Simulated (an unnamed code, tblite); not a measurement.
Removing and adding an electron: Cu(C2H4)(CN) (C3H4CuN). The state is a singlet with charge 0. Geometry: r2SCAN-D4/def2-SVP. The unnamed code, gas phase; energy differences of separate SCF runs; the oxidised species was run as a doublet alone; the reduced species was run as a doublet alone.

```
atom   x (Å)   y (Å)   z (Å)
 Cu1   0.025   0.315  -0.715
  C2  -0.679  -0.703   0.914
  C3   0.583  -0.229   1.175
  H4  -1.572  -0.148   1.224
  H5  -0.839  -1.727   0.553
  H6   1.470  -0.858   1.031
  H7   0.737   0.721   1.702
  C8   0.110   1.074  -2.409
  N9   0.166   1.554  -3.475
```

The xTB rows come from tblite.

```json
{"level": "PBE-D4/def2-TZVP", "−HOMO (eV)": "6.59", "vertical IE (eV)": "9.86", "−LUMO (eV)": "3.45", "vertical EA (eV)": "–", "HOMO–LUMO gap (eV)": "3.14", "IE − EA (eV)": "–", "remarks": "–"}
{"level": "PBE-D4/def2-TZVPD", "−HOMO (eV)": "6.62", "vertical IE (eV)": "–", "−LUMO (eV)": "3.49", "vertical EA (eV)": "0.79", "HOMO–LUMO gap (eV)": "3.13", "IE − EA (eV)": "–", "remarks": "HOMO above zero (-1 doublet)"}
{"level": "r2SCAN-D4/def2-TZVP", "−HOMO (eV)": "6.75", "vertical IE (eV)": "9.88", "−LUMO (eV)": "3.31", "vertical EA (eV)": "–", "HOMO–LUMO gap (eV)": "3.44", "IE − EA (eV)": "–", "remarks": "–"}
{"level": "PBE0-D4/def2-TZVP", "−HOMO (eV)": "8.05", "vertical IE (eV)": "10.06", "−LUMO (eV)": "2.53", "vertical EA (eV)": "–", "HOMO–LUMO gap (eV)": "5.51", "IE − EA (eV)": "–", "remarks": "–"}
```

**Question.** Estimate the rows for GFN1-xTB, GFN2-xTB, r2SCAN-D4/def2-TZVPD, PBE0-D4/def2-TZVPD.

**Answer.** 
```json
{"level": "GFN1-xTB", "−HOMO (eV)": "11.23", "vertical IE (eV)": "14.18", "−LUMO (eV)": "8.81", "vertical EA (eV)": "5.69", "HOMO–LUMO gap (eV)": "2.42", "IE − EA (eV)": "8.49", "remarks": "–"}
{"level": "GFN2-xTB", "−HOMO (eV)": "9.71", "vertical IE (eV)": "13.35", "−LUMO (eV)": "7.82", "vertical EA (eV)": "4.52", "HOMO–LUMO gap (eV)": "1.90", "IE − EA (eV)": "8.83", "remarks": "–"}
{"level": "r2SCAN-D4/def2-TZVPD", "−HOMO (eV)": "6.77", "vertical IE (eV)": "–", "−LUMO (eV)": "3.34", "vertical EA (eV)": "0.78", "HOMO–LUMO gap (eV)": "3.43", "IE − EA (eV)": "–", "remarks": "HOMO above zero (-1 doublet)"}
{"level": "PBE0-D4/def2-TZVPD", "−HOMO (eV)": "8.07", "vertical IE (eV)": "–", "−LUMO (eV)": "2.58", "vertical EA (eV)": "0.75", "HOMO–LUMO gap (eV)": "5.49", "IE − EA (eV)": "–", "remarks": "HOMO above zero (-1 doublet)"}
```

   A HOMO above zero means that the electron is unbound at that level or that self-interaction error raises the level; the energy of removing that electron tells which. Raw xTB energy differences between charge states are shifted by several eV; the methods need an empirical correction for them.

Wall-clock times with 9 atoms in the input: PBE-D4/def2-TZVP single point in the unnamed code (2 runs), 1.8 to 3.2 s each on 4 threads; PBE-D4/def2-TZVPD single point in the unnamed code (2 runs), 2 to 4 s each on 4 threads; PBE0-D4/def2-TZVPD single point in the unnamed code (2 runs), 2.7 to 6.5 s each on 4 threads; r2SCAN-D4/def2-TZVPD single point in the unnamed code (2 runs), 3.9 to 8.5 s each on 4 threads; PBE0-D4/def2-TZVP single point in the unnamed code (2 runs), 2 to 11 s each on 4 threads; r2SCAN-D4/def2-TZVP single point in the unnamed code (2 runs), 2.7 to 14 s each on 4 threads. They ran on Arm Neoverse V2. Each time covers all that its run computed. The hosts were shared with other jobs. The unnamed code was a development build.
